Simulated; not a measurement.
Question: Coulomb parameter of the 5f shell of the nobelium ion No+ in the model configuration [Rn] 5f13 7s1 7p1, as a second difference U = [E(n + 0.5) + E(n - 0.5) - 2 E(n)] / (0.5)^2 with all orbitals relaxed. "Bare": the charge of the atom changes with n. "Screened": the 7p shell takes up the change at fixed total charge, which measures U(5f,5f) + U(7p,7p) - 2 U(5f,7p). Calculated with a radial shooting solver on a logarithmic mesh with Libxc functionals: Dirac Kohn-Sham, PBEsol, spin-unpolarised, spherical densities, finite nucleus; open shells are shared between the two j in proportion to 2j + 1; Fermi nuclear charge, rms radius 5.9 fm (estimated from 0.836 A^(1/3) + 0.57 fm). Estimate both.

Answer: U(bare) = 14.214 eV, U(screened by 7p) = 6.603 eV, against the Slater integral F0(5f,5f) = 24.060 eV with frozen orbitals.

Time and hardware: 5 timed runs behind this took 0.28 to 0.29 s of wall time each (median 0.29 s), on one thread of Arm Neoverse N1. The hosts were shared, so the times are rough.
